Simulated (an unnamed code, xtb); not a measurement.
Ranking isomers of C4H6BNO3

3 gas-phase structures of C4H6BNO3, from a drawn sample of its isomers (lower ones may exist). Each was relaxed with GFN2-xTB; where two conformers were screened, the lower at r2SCAN-D4/def2-SVP is listed:

A. `O=C1NC=C[C@@H]1B(O)O`, a singlet
B. `O=CN[B@H-]1OC=CC=[O+]1`, a singlet
C. `NC(=O)C1=CCOBO1`, a singlet

Question: Estimate their order in r2SCAN-D4/def2-SVP energy at these geometries, lowest first.

Answer: Calculated order at r2SCAN-D4/def2-SVP: A (0.0), C (22.1), B (28.2) kcal/mol.

Energies above the lowest of each column, in kcal/mol; the last columns are at B3LYP-D3(BJ)/def2-SVP geometries:

```tsv
structure	GFN2-xTB	HF/STO-3G	r2SCAN-D4/def2-SVP	B3LYP-D3(BJ)/def2-SVP	CCSD(T)/def2-SVP + ΔMP2/def2-TZVPP
A	0.0	2.0	0.0	0.0	0.0
C	4.8	0.0	22.1	20.0	23.8
B	22.5	20.9	28.2	25.6	32.9
```

CCSD(T)/def2-SVP + ΔMP2/def2-TZVPP puts A lowest; HF/STO-3G picks C. Flexible structures stand in one conformer each, not always the lowest. ΔMP2 is the change of the MP2 energy from the smaller to the larger basis.

Programs: unnamed code, xtb 6.7.1.

Wall times with 15 atoms in the input: unnamed code (15 runs), 0.28 to 35 s each. They ran on 4 threads of Intel Xeon Platinum 8488C (Sapphire Rapids). The times give a sense of scale. The hosts were shared, so the times are rough. The unnamed code was a development build.
